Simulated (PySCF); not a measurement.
**`[Si@H]1(Cl)/C(=C\Cl)C[C@H]1Cl`, C₄H₅Cl₃Si**

Geometry:
| atom | x (Å) | y (Å) | z (Å) |
| --- | --- | --- | --- |
| Cl1 | 3.163 | 1.076 | 0.287 |
| C2 | 2.082 | -0.241 | 0.060 |
| C3 | 0.774 | -0.065 | -0.019 |
| C4 | -0.295 | -1.115 | -0.221 |
| C5 | -1.525 | -0.187 | -0.233 |
| Cl6 | -2.695 | -0.574 | 1.060 |
| Si7 | -0.431 | 1.393 | 0.050 |
| Cl8 | -0.658 | 2.332 | 1.793 |
| H9 | 2.577 | -1.200 | -0.006 |
| H10 | -0.175 | -1.663 | -1.155 |
| H11 | -0.326 | -1.835 | 0.596 |
| H12 | -2.089 | -0.243 | -1.162 |
| H13 | -0.407 | 2.325 | -1.068 |

Computed with TDDFT CAM-B3LYP/aug-cc-pVDZ circular dichroism and optical rotation, one conformer, gas phase (PySCF). Geometry: GFN2-xTB.

Singlets 11 and 12 lie within 0.01 eV of each other, so their separate moments and overlaps can depend on how they mix.

Stereocentres: C5 R, Si7 S.

**Question.** Give the optical rotatory dispersion at 633, 589.3, 546, 436, 405, 365, 355 nm.

**Answer.** [α] in deg dm⁻¹ (g/mL)⁻¹:
```csv
λ (nm),origin-invariant length gauge,modified velocity gauge,length gauge (centre of mass),isotropic polarisability (au)
633,-174.6,-175.4,-169.0,115.5
589.3,-205.8,-206.7,-199.3,116.1
546,-246.4,-247.3,-238.6,116.8
436,-434.0,-435.0,-420.7,119.8
405,-531.5,-532.4,-515.4,121.3
365,-723.2,-723.3,-701.6,123.9
355,-789.6,-789.5,-766.2,124.8
```

**Question.** And for the mirror image at 589.3 nm?

**Answer.** +205.8 deg dm⁻¹ (g/mL)⁻¹ (origin-invariant length gauge): the same size and the opposite sign.

**Question.** What is the molar rotation [Φ] = [α]·M/100 of the geometry above at 589.3 nm?

**Answer.** With M = 187.52 g/mol, -386.0 deg cm² dmol⁻¹ (origin-invariant length gauge).

The first excitation lies at 5.59 eV (222 nm) with R = +23.6 × 10⁻⁴⁰ esu² cm² (velocity form).

The PySCF run behind this (13 atoms in its input) took 3.9 min (wall time) on one thread of Arm Neoverse V1, with a peak memory of 1.2 GiB. The host was shared, so the time is rough.
